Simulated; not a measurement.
The gradient vanishes at this geometry of [GeH2]+.

```xyz
3

Ge     0.0000     0.0000    -0.5034
H      1.3332     0.0000     0.2517
H     -1.3332     0.0000     0.2517
```
Charge +1, spin multiplicity 2.

### Question
Minimum or saddle, according to Hartree-Fock/def2-TZVP, unrestricted as run?

### Answer
Minimum. Vibrational wavenumbers (cm⁻¹): 889, 2188, 2260. At this point <S²> = 0.76.
